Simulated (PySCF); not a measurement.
Molecule: `C#C[Si@H](Cl)O[SiH3]`, C2H5ClOSi2.

Numbering as in the mapped SMILES `[CH:1]#[C:2][Si@H:3]([Cl:4])[O:5][SiH3:6]`; H(Xn) means a hydrogen on atom n.

Spin–spin couplings on one PBE0-D3(BJ)/def2-SVP geometry, PySCF 2.14, gas phase, non-relativistic, equivalent pairs averaged (spin–dipole term only in couplings to heteroatoms); isotopes 29Si, 1H, 13C, 17O; basis pcJ-1.

Task: How do the couplings (Hz) change with the functional? Times are CPU seconds on 1 thread of an Arm Neoverse V2, shared host.

Result: 
```tsv
functional	functions	1J(Si3,H(Si3))	1J(C1,H(C1))	1J(Si6,H(Si6))	1J(C1,C2)	1J(C2,Si3)	1J(Si3,O5)	1J(O5,Si6)	core-s
LDA	224	-293.2	210.8	-197.8	140.1	-103.5	-33.6	-30.9	16
PBE	224	-316.9	243.9	-218.7	149.1	-113.7	-30.6	-28.9	22
KT2	224	-363.3	266.6	-248.0	133.8	-106.4	-31.8	-28.1	24
PBE0	224	-324.7	251.2	-226.7	156.5	-125.3	-20.5	-21.1	30
B97-2	224	-329.8	241.5	-238.4	156.5	-137.9	-15.2	-14.8	29
BHandHLYP	224	-360.9	283.4	-256.5	178.1	-144.7	-10.7	-14.0	33
CAM-B3LYP	224	-343.6	261.3	-240.1	161.4	-129.7	-18.0	-19.2	43
``` Left out for a near triplet instability: HF/pcJ-1.
